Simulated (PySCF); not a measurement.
A species of formula C6H13ClSi2 has this rotational fingerprint, computed with PBE0/pcSseg-1 in PySCF (dipole) on a GFN2-xTB geometry, gas phase:

| Quantity | Value |
| --- | --- |
| Rotational constants | A = 1815, B = 422.7, C = 356.0 MHz |
| Dipole components | \|μa\| = 1.04 D, \|μb\| = 0.50 D, \|μc\| = 0.26 D |
| Inertial defect | -54.13 u·Å² |
| κ | -0.91 |

Question: Which structure is it? (One computed conformer of each.)
A. `[CH3:1][C@@H:2]([Cl:3])[SiH2:4][C@H:5]1[CH:6]=[CH:7][SiH2:8][CH2:9]1` with C1–C2–Si4–C5 157°, C2–Si4–C5–C6 -60°, Si4–C5–C6–C7 111°, C6–C7–Si8–C9 7°, C7–Si8–C9–C5 -14°, Si4–C5–C9–Si8 -104°
B. `[CH2:1]=[C:2]=[C:3]([SiH2:4][CH3:5])[Si@@H:6]([Cl:7])[CH2:8][CH3:9]` with C2–C3–Si4–C5 120°, C2–C3–Si6–Cl7 -103°, C3–Si6–C8–C9 62°
C. `[CH3:1][C@@:2]1([CH2:3][SiH3:4])[CH:5]=[C:6]([Cl:7])[CH2:8][SiH2:9]1` with C1–C2–C3–Si4 167°
D. `[CH3:1][C:2]1=[CH:3][SiH2:4][C@H:5]1[CH2:6][CH2:7][SiH2:8][Cl:9]` with Si4–C5–C6–C7 -73°, C5–C6–C7–Si8 177°, C6–C7–Si8–Cl9 54°
E. `[CH2:1]=[C:2]([Cl:3])[C@H:4]1[CH2:5][CH2:6][CH2:7][SiH2:8][SiH2:9]1` with C1–C2–C4–C5 131°, C2–C4–C5–C6 -165°, C4–C5–C6–C7 -81°, C5–C6–C7–Si8 66°, C6–C7–Si8–Si9 -45°

Answer: D. It is CC1=C[SiH2][C@H]1CC[SiH2]Cl, a near-prolate asymmetric top, point group C1. The candidates at the same level (rigid rotor, commonest isotopes):

```csv
SMILES,A (MHz),B (MHz),C (MHz),μa (D),μb (D),μc (D),Δ (u·Å²),point group,rotor
C[C@@H](Cl)[SiH2][C@H]1C=C[SiH2]C1,1417,726.7,614.4,0.16,1.88,0.59,-229.60,C1,asymmetric top
C=C=C([SiH2]C)[Si@@H](Cl)CC,1006,763.1,527.7,0.52,1.36,0.25,-206.90,C1,asymmetric top
C[C@@]1(C[SiH3])C=C(Cl)C[SiH2]1,1180,737.2,617.0,1.61,1.15,0.02,-294.86,C1,asymmetric top
C=C(Cl)[C@H]1CCC[SiH2][SiH2]1,1728,601.2,544.1,1.06,0.63,1.13,-204.08,C1,near-prolate asymmetric top
CC1=C[SiH2][C@H]1CC[SiH2]Cl,1815,422.7,356.0,1.04,0.50,0.26,-54.13,C1,near-prolate asymmetric top
```

`C[C@@H](Cl)[SiH2][C@H]1C=C[SiH2]C1` has C 73 % too high; `C=C(Cl)[C@H]1CCC[SiH2][SiH2]1` has C 53 % too high; `C=C=C([SiH2]C)[Si@@H](Cl)CC` has B 81 % too high; `C[C@@]1(C[SiH3])C=C(Cl)C[SiH2]1` has B 74 % too high. No structure here is proved a minimum.

Time and hardware: 5 timed runs behind this (PBE0/pcSseg-1 NMR shielding; inputs of 22 atoms) took 46 to 88 s of wall time each (median 67 s), on one thread of various Arm Neoverse and Intel Xeon processors. The hosts were shared with other jobs.
